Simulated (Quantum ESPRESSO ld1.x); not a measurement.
The numbers below are computed, except where a source is named.
Problem. The table gives one normalised radial function P(r) = r R(r) of U7+ in [Hg] 6p5 (r in bohr). Level of theory: scalar-relativistic Kohn-Sham, LDA (Slater exchange, Perdew-Zunger correlation), spin-polarised, spherical densities, point nucleus; open shells are filled with parallel spins first (spin-orbit coupling, left out, can overturn this in heavy ions) (ld1.x of Quantum ESPRESSO 7.5).

r         P
0.002904   0.0137
0.003935   0.0219
0.005333   0.0346
0.007228   0.0535
0.009796   0.0803
0.01328    0.1153
0.01799    0.1546
0.02438    0.1864
0.03305    0.1873
0.04479    0.1267
0.0607    -0.0112
0.08227   -0.1841
0.1115    -0.2643
0.1511    -0.1134
0.2048     0.2136
0.2775     0.3682
0.3761     0.0561
0.5098    -0.4460
0.6909    -0.4638
0.9363     0.1849
1.269      0.8531
1.72       0.9071
2.331      0.4862
3.159      0.1293
4.281      0.0146
5.802      0.0005
7.863      0.0000

Which n and l does it have? It may be an empty orbital.

Solution. n = 6, l = 1: the number of nodes gives n - l - 1 = 4, the rise at small r (about r^(l+1), flatter next to the nucleus through relativity) gives l, and the extent must fit the shell. The curve is that of 6p down; the table hardly tells the two spins apart. 6p down: eigenvalue -99.476 eV, 4 radial nodes at r = 0.0595, 0.169, 0.389, 0.872 bohr, <r> = 1.60 bohr, 90 % of the charge inside 2.24 bohr.

The calculation behind this needed 0.96 s of wall time on one thread (processor not recorded).
